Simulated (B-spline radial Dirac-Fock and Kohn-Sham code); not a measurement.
**Compton profile of Cf⁵⁺**

System: californium as Cf⁵⁺, [Rn] 5f7.

Input of the calculation (task.json; shells as n, l, electrons):

```json
{"items": [{
  "Z": 98,
  "q": 5,
  "cfg": [[1, 0, 2], [2, 0, 2], [2, 1, 6], [3, 0, 2], [3, 1, 6], [3, 2, 10], [4, 0, 2], [4, 1, 6], [4, 2, 10], [4, 3, 14], [5, 0, 2], [5, 1, 6], [5, 2, 10], [5, 3, 7], [6, 0, 2], [6, 1, 6]],
  "A": 251,
  "rrms": 5.8435,
  "do": ["scatter"],
  "s": [0.0, 0.05, 0.1, 0.15, 0.2, 0.25, 0.3, 0.35, 0.4, 0.45, 0.5, 0.6, 0.7, 0.8, 0.9, 1.0, 1.1, 1.2, 1.4, 1.6, 1.8, 2.0, 2.5, 3.0, 3.5, 4.0, 5.0, 6.0],
  "pz": [0, 0.1, 0.2, 0.3, 0.4, 0.5, 0.6, 0.8, 1.0, 1.2, 1.4, 1.6, 1.8, 2.0, 2.5, 3.0, 4.0, 5.0, 7.0, 10.0, 15.0, 20.0, 30.0, 40.0, 60.0, 100.0],
  "hv_scatter": [1000, 5000, 10000, 17479.3, 20000, 30000, 50000, 1000000]
}]}
```

Launch: `python xray_run.py task.json out`

Method: the impulse approximation on Dirac-Fock densities. Computed with a radial finite-basis atomic code. pz is in atomic units of momentum; subshell profiles are per electron, for a selection of subshells; open shells are spread over both j values by their weights.

| pz | J total | J 3d5/2 | J 4p3/2 | J 6s1/2 | J 6p3/2 |
| --- | --- | --- | --- | --- | --- |
| 0.8 | 8.051 | 0.0233 | 0.0724 | 0.229 | 0.291 |
| 1 | 7.574 | 0.0233 | 0.0724 | 0.158 | 0.238 |
| 1.2 | 7.075 | 0.0233 | 0.0723 | 0.104 | 0.178 |
| 1.4 | 6.608 | 0.0233 | 0.0721 | 0.0704 | 0.124 |
| 1.6 | 6.203 | 0.0233 | 0.0719 | 0.0523 | 0.0807 |
| 1.8 | 5.862 | 0.0233 | 0.0715 | 0.0450 | 0.0512 |
| 2 | 5.573 | 0.0233 | 0.0710 | 0.0432 | 0.0339 |
| 2.5 | 4.953 | 0.0233 | 0.0692 | 0.0415 | 0.0214 |
| 3 | 4.347 | 0.0233 | 0.0664 | 0.0320 | 0.0208 |
| 4 | 3.236 | 0.0233 | 0.0575 | 0.0110 | 0.0120 |
| 5 | 2.517 | 0.0233 | 0.0456 | 0.00544 | 0.00422 |
| 7 | 1.835 | 0.0231 | 0.0222 | 0.00414 | 0.00218 |
| 10 | 1.185 | 0.0220 | 0.00678 | 0.000829 | 0.000863 |
| 15 | 0.5948 | 0.0175 | 0.00518 | 0.000507 | 0.000236 |
| 20 | 0.3431 | 0.0115 | 0.00246 | 0.000122 | 0.000144 |
| 30 | 0.1404 | 0.00355 | 0.000401 | 5.89e-05 | 1.88e-05 |
| 40 | 0.06853 | 0.000953 | 0.000359 | 2.39e-05 | 1.59e-05 |
| 60 | 0.02283 | 8.09e-05 | 0.000134 | 2.29e-06 | 6.15e-06 |
| 100 | 0.005621 | 1.74e-06 | 1.13e-05 | 1.51e-06 | < 1e-6 |

Problem. What is the peak value J(0), and which subshell contributes most to it?

Solution. J(0) = 8.925. The 6p3/2 subshell gives the largest part, 16 %.

Mean momentum ⟨p⟩ by subshell (a.u.): 1s1/2 127, 2s1/2 44.8, 2p1/2 57.8, 2p3/2 44.5, 3s1/2 21.9, 3p1/2 26.1, 3p3/2 22.1, 3d3/2 26.5, 3d5/2 25.4, 4s1/2 11.8, 4p1/2 13.3, 4p3/2 11.7, 4d3/2 13.2, 4d5/2 12.7, 4f5/2 14.0, 4f7/2 13.8, 5s1/2 6.06, 5p1/2 6.54, 5p3/2 5.78, 5d3/2 5.94, 5d5/2 5.72, 5f5/2 4.94, 5f7/2 4.83, 6s1/2 2.71, 6p1/2 2.81, 6p3/2 2.41.
